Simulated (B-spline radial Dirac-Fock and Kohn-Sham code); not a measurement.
These are calculated numbers from an atomic code on a B-spline grid; the model is relaxed Dirac-Fock hole states (ΔSCF) with Breit and QED corrections and a finite nucleus. The model has no electron correlation.

Q: Identify the element and charge state from the binding energies below (tabulated ground configuration; the least bound level is included).

```
level  binding energy (eV)
   3s               8308.6
3d3/2               6030.3
   4s               3266.4
4p3/2               2722.1
4d3/2               2424.6
4d5/2               2358.9
   4f               1971.2
```

A: Cf⁴¹⁺: Z = 98 with 57 electrons, [Kr] 4d10 4f11.

Q: An atom or ion in its tabulated ground configuration has these computed binding energies (the last is its least bound level). Which is it?

```tsv
level	binding energy (eV)
2p1/2	17346.8
3d3/2	3031.3
4p3/2	814.2
4d3/2	581.6
5d3/2	65.53
6s	36.68
6p	19.78
```

A: Rn⁺: Z = 86 with 85 electrons, [Xe] 4f14 5d10 6s2 6p5.

Q: Identify the element and charge state from the binding energies below (tabulated ground configuration; the least bound level is included).

```csv
level,binding energy (eV)
1s,189847.8
2s,44733.2
2p1/2,43728.3
2p3/2,33960.2
3p1/2,16604.6
3p3/2,14024.9
3d,13230.4
```

A: Ds⁸⁸⁺: Z = 110 with 22 electrons, [Ar] 3d4. The hydrogen-like estimate √(E/Ry) = 118.1 for the K level lies 8.1 above Z (screening lowers it, relativity raises it); the outermost level, at 13230.4 eV, fixes the charge.
